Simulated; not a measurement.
Gas-phase electronic energies from the program, PBE0-D4/def2-TZVP geometries. CBS: MP2 limit from def2 TZ/QZ plus the TZ coupled-cluster correction, frozen cores. For As outer-core shells are correlated without core-valence functions, which leaves a few kJ/mol of doubt a bond. Scalar relativity is left out up to krypton. One conformer a species, not always the lowest.

`[SiH3]C[AsH2]` + `OCF` → `FCOC[SiH3]` + arsine  (substitution at a C–As bond)

`[SiH3]C[AsH2]`:

Z-matrix (Å, degrees):
```
Si
C 1 1.867
H 1 1.487 2 109.7
H 1 1.491 2 111.7 3 120.3
H 1 1.487 2 109.7 3 -119.5
As 2 1.981 1 114.3 3 59.8
H 2 1.093 1 111.0 3 -60.9
H 2 1.093 1 111.0 3 -179.5
H 6 1.526 2 95.8 1 -45.9
H 6 1.526 2 95.8 1 46.2
```

`OCF`:

```xyz
6

O    -0.600    0.014    0.900
C     0.198   -0.210   -0.190
F     1.209    0.728   -0.266
H    -1.122    0.809    0.753
H    -0.347   -0.152   -1.139
H     0.662   -1.189   -0.058
```

`FCOC[SiH3]`:

Cartesian coordinates in Å:
```
F 0.892 1.353 1.104
C 0.540 1.664 -0.202
O 0.675 0.583 -1.015
C -0.320 -0.424 -0.846
Si -0.256 -1.413 0.780
H 1.231 2.432 -0.553
H -0.494 2.032 -0.161
H -0.166 -1.124 -1.670
H -1.320 0.013 -0.985
H 1.140 -1.807 1.089
H -1.071 -2.638 0.541
H -0.850 -0.671 1.919
```

`[AsH3]`:

Z-matrix (Å, degrees):
```
As
H 1 1.522
H 1 1.522 2 92.0
H 1 1.522 2 92.0 3 -92.1
```

| species | HF/def2-QZVPP energy (Eh) |
| --- | --- |
| `[SiH3]C[AsH2]` | -2565.14724 |
| `OCF` | -214.01466 |
| `FCOC[SiH3]` | -543.15923 |
| `[AsH3]` | -2235.97693 |

(1) Work out ΔE.

Largest T1 diagnostic among the species: 0.012.

Results:

(1) ΔE = (-543.15923) + (-2235.97693) − (-2565.14724) − (-214.01466) = 0.02574 Eh = +67.6 kJ/mol. CCSD(T)/CBS gives +77.5 kJ/mol.

In def2-TZVPP, CCSD(T) changes the Hartree–Fock value by +7.8 kJ/mol (the triples alone add +0.3 kJ/mol) and MP2 changes it by +18.6 kJ/mol. From PBE to PBE0 (25 % exact exchange), in def2-TZVPP and without D4, ΔE moves by +4.4 kJ/mol.

Wall-clock times of runs on species here (4 to 12 atoms): PBE0-D4/def2-TZVPP single point (4 runs), 0.35 to 5.5 s each on 2 to 4 threads; PBE0-D4/def2-TZVP relaxation (4 runs), 1.4 to 27 s each on 2 to 4 threads; PBE0-D4/def2-TZVP vibrational analysis (3 runs), 4.7 s to 3.5 min each on 2 threads; MP2/def2-QZVPP single point (3 runs), 4.3 to 45 s each on 2 to 4 threads; CCSD(T)/def2-TZVPP single point (4 runs), 0.95 s to 3.9 min each on 2 to 4 threads; CCSD(T)/def2-QZVPP single point, 2.5 min on 2 threads. The processor was Arm Neoverse V1 (where recorded). Some hosts were shared, and the program was a development build.
